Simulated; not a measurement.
The numbers below are computed, except where a source is named.
Species: the einsteinium ion Es2+. Configuration: [Rn] 5f11. Level of theory: scalar-relativistic Kohn-Sham, LDA (Slater exchange, Perdew-Zunger correlation), spin-unpolarised, spherical densities, finite nucleus; Fermi nuclear charge, rms radius 5.85 fm (estimated from 0.836 A^(1/3) + 0.57 fm) (a radial shooting solver on a logarithmic mesh with Libxc functionals).

Normalised radial functions P(r) = r R(r), r in bohr:

r,4f,6p,5f
0.001413,0.0000,0.0050,0.0000
0.0019,0.0000,0.0079,0.0000
0.002534,0.0000,0.0124,0.0000
0.003406,0.0000,0.0194,0.0000
0.00458,0.0000,0.0300,0.0000
0.006108,0.0001,0.0452,0.0000
0.008213,0.0003,0.0672,0.0001
0.01104,0.0008,0.0961,0.0003
0.01473,0.0023,0.1290,0.0008
0.0198,0.0065,0.1604,0.0023
0.02662,0.0175,0.1737,0.0063
0.03551,0.0441,0.1464,0.0159
0.04774,0.1076,0.0556,0.0387
0.06367,0.2380,-0.0861,0.0850
0.0856,0.4887,-0.2170,0.1727
0.1151,0.8874,-0.2069,0.3066
0.1535,1.3709,0.0045,0.4524
0.2064,1.7872,0.2784,0.5281
0.2775,1.8698,0.2766,0.4021
0.3701,1.5248,-0.0993,0.0301
0.4975,0.9122,-0.4658,-0.4943
0.6689,0.3743,-0.2894,-0.9028
0.8922,0.1010,0.3289,-1.0045
1.2,0.0150,0.8450,-0.8404
1.6,0.0012,0.8899,-0.5777
2.151,0.0000,0.5938,-0.3316
2.892,0.0000,0.2604,-0.1582
3.857,0.0000,0.0733,-0.0604
5.186,0.0000,0.0109,-0.0157

4f: eigenvalue -555.65 eV, 0 radial nodes, <r> = 0.310 bohr, 90 % of the charge inside 0.476 bohr. 6p: eigenvalue -39.378 eV, 4 radial nodes at r = 0.0539, 0.153, 0.348, 0.774 bohr, <r> = 1.62 bohr, 90 % of the charge inside 2.35 bohr. 5f: eigenvalue -19.296 eV, 1 radial node at r = 0.377 bohr, <r> = 1.14 bohr, 90 % of the charge inside 1.85 bohr.

Time and hardware: the run behind this needed 0.23 s of wall time on one thread (processor not recorded).
